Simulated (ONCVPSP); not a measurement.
Fr, ONCV: configuration errors across variants

- Element: Fr
- Generator: ONCVPSP 4.0.1
- Type: optimised norm-conserving Vanderbilt (ONCV)
- Functional: LDA (Perdew-Wang 92)
- Relativity: scalar-relativistic
- Frozen core: [Xe] 4f14 5d10
- Valence charge: 9
- Reference configuration: 6s2 6p6 6d0.5 7s0.5
- Partial waves: 6s+7s: rc 2.30 bohr, ncon 4, nbas 8, qcut 4.1 1/bohr, 2 projectors; 6p: rc 2.35 bohr, ncon 5, nbas 9, qcut 3.9 1/bohr, 1 projector; 6d: rc 4.00 bohr, ncon 4, nbas 9, qcut 2 1/bohr, 2 projectors, debl 3.6 Ha
- Local potential: polynomial inside 2.10 bohr (lpopt 1, dvloc0 0 Ha)
- Core correction: none

All-electron excitation energies from the reference (eV): (1) 6s2 6p6 6d0 7s1 -1.001; (2) 6s2 6p6 6d0 7s0 3.189; (3) 6s2 6p6 6d0 7s0.5 0.625.

2 further variants failed, have other tests or another functional or relativity, and are left out.

Errors AE − PS in meV (a dash: test not solved or not reliable):

```tsv
change	(1)	(2)	(3)	bound ghosts	GHOST(+) flags above zero
base	+0.8	+1.3	+1.0	none	s, d
s: nbas 9	+0.8	+1.3	+1.0	none	d
p: ncon 4, nbas 8	+0.8	+1.3	+0.9	none	s, d
local potential polynomial inside 2.20 bohr (lpopt 3, dvloc0 0 Ha)	+0.8	+1.3	+1.0	none	s, d
d: rc 4.66	+0.7	+3.0	+1.5	none	s, d
d: nproj 3	+0.8	+1.3	+1.0	none	s, d
d: qcut 1.8	+0.8	+1.5	+1.0	none	s, d
core correction polynomial model core, fcfact 0.35	+0.7	+1.2	+0.9	none	s, d
all radii scaled by about 1.20 (s 2.76, p 2.82, d 4.82 bohr); local potential polynomial inside 2.52 bohr (lpopt 1, dvloc0 0 Ha)	+0.5	+3.6	+1.7	none	d
s: qcut 3.4; p: qcut 3.3; d: qcut 1.7	+0.7	+1.6	+1.1	none	s, d
```

Problem. Give the same row for: d: rc 4.12.

Solution. +0.8, +1.5, +1.0; bound ghosts: none; GHOST(+) flags above zero: s, d.

Timing: 10 timed runs behind this took 7.6 to 9 s of wall time each (median 7.7 s), on one thread (processor not recorded).
